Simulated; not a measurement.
Reactions of `C[CH](C)[Al]([OH])[OH]`.

Gas-phase electronic energies from the program, PBE0-D4/def2-TZVP geometries. CBS: MP2 limit from def2 TZ/QZ plus the TZ coupled-cluster correction, frozen cores. This one scheme is used for every species, atoms too. DFT in def2-TZVPP. B3LYP here is the variant with VWN-RPA as its local correlation; programs differ in this. No spin–orbit coupling; open shells (•) take unrestricted orbitals. Spin–orbit coupling would lower the free atoms: a little for Al, C, O. Each species was taken in one conformer, which may not be the lowest.

```
                                                                reaction  CCSD/CBS(def2) (kJ/mol)  PBE0-D4 (kJ/mol)  ωB97M-V (kJ/mol)  B3LYP-D4 (kJ/mol)
               `C[CH](C)[Al]([OH])[OH]` + H₂ → `C[CH](C)[AlH][OH]` + H₂O                      118               114               121                123
      `C[CH](C)[Al]([OH])[OH]` + `CNC` → `C[N](C)[Al]([OH])[OH]` + `CCC`                     -104               -97               -99               -103
    `C[CH](C)[Al]([OH])[OH]` + `CCCS` → `CCCSC` + `C[CH2][Al]([OH])[OH]`                       -5                -7                -6                 -7
                     `C[CH](C)[Al]([OH])[OH]` → Al• + 3 C• + 9 H• + 2 O•                     5817              5862              5889               5862
            `C[CH](C)[Al]([OH])[OH]` + H₂ → `C[CH2][Al]([OH])[OH]` + CH₄                      -81               -79               -79                -81
                     `C[CH](C)[Al]([OH])[OH]` → `[OH][AlH][OH]` + `C=CC`                      112               129               118                107
           `C[CH](C)[Al]([OH])[OH]` + HCl → `[OH][Al]([OH])[Cl]` + `CCC`                     -186              -180              -180               -181
                  `C[CH](C)[Al]([OH])[OH]` → `[OH][Al][OH]`• + `C[CH]C`•                      316               299               328                298
`C[CH](C)[Al]([OH])[OH]` + `CB(C)S` → `CSB(C)C` + `C[CH2][Al]([OH])[OH]`                        0                -2                -1                 -3
    `C[CH](C)[Al]([OH])[OH]` + `CNC` → `C[CH](C)[Al]([OH])[N](C)C` + H₂O                       56                53                57                 56
```

Q: Give the CCSD(T)/CBS values in the same order. (Best estimate.)

A: The calculation gave: 121, -103, -5, 5893, -77, 114, -182, 324, -1, 52 kJ/mol.

Largest T1 diagnostic: 0.018, for Al•.

Wall-clock times of runs on species here (2 to 22 atoms): PBE0-D4/def2-TZVPP single point (20 runs), 0.05 to 14 s each on 2 to 4 threads, plus one NVIDIA H100 GPU for 2 of the runs; B97M-V/def2-TZVPP single point (18 runs), 0.15 to 12 s each on 2 to 4 threads, plus one NVIDIA H100 GPU for one of the runs; PBE0-D4/def2-TZVP relaxation (20 runs), 0.15 s to 2.1 min each on 2 to 4 threads, plus one NVIDIA H100 GPU for 2 of the runs; PBE0-D4/def2-TZVP vibrational analysis (17 runs), 0.15 s to 5.2 min each on 2 to 4 threads. They ran on various AMD EPYC, Arm Neoverse and Intel Xeon processors (where recorded). Some hosts and some GPUs were shared, and the program was a development build.
